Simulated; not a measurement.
Species: H$_{4}$GeO$_{2}$, SMILES `[OH][GeH2][OH]` (charge 0, multiplicity 1), formula H₄GeO₂.

Task: How many basis functions does frozen-core CCSD(T)/cc-pVTZ // PBE0-D3(BJ)/def2-TZVP run with an electronic-structure code use, how many core orbitals are frozen, and how many electrons are correlated?

Result: 159 basis functions and 11 frozen orbitals, which leaves 30 correlated electrons (filled d shells below the valence shell are correlated). Core time is roughly a minute, on shared cores.
